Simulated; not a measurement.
Trial structure: [ReF6]+ (intended: SMILES [F][Re+]([F])([F])([F])([F])[F]), bond Re1-F5 stretched by 0.9 A.

```xyz
7

Re     0.0637     0.1105     0.0147
F      1.1277    -0.3160    -1.2858
F     -1.0006     0.5407     1.3141
F     -1.0145     0.8645    -1.1149
F     -1.2212    -2.1684    -0.2887
F      0.9057     1.6126     0.2145
F      1.1391    -0.6441     1.1461
```
Charge +1, spin multiplicity 1.

Task: Does this structure survive relaxation with PBE-D3(BJ)/def2-TZVP with def2 ECPs, restricted as run, and what comes out?

Result: After 6 energy evaluations the energy has fallen by 92.2 kcal/mol and the intended bonds are there. Against the start: Newly counted as bonds: Re1–F5 (2.63 → 1.81 Å). The end point (Oh): minimum.

Final geometry:
```xyz
7

Re     0.0000     0.0000     0.0000
F      1.1142    -0.4470    -1.3598
F     -1.1141     0.4471     1.3598
F     -1.1262     0.7898    -1.1824
F     -0.8836    -1.5705    -0.2076
F      0.8835     1.5704     0.2076
F      1.1261    -0.7900     1.1824
```

Spin–orbit coupling is left out, which matters for heavy atoms. Bonds are judged by distance (1.2 times the sum of covalent radii, 1.32 for bridging hydrogen, 1.5 where pieces are held stiffly; atoms across a flat four-ring of two O, N, S or halogen bridges, and doubly bridged s-block atoms, are not joined).
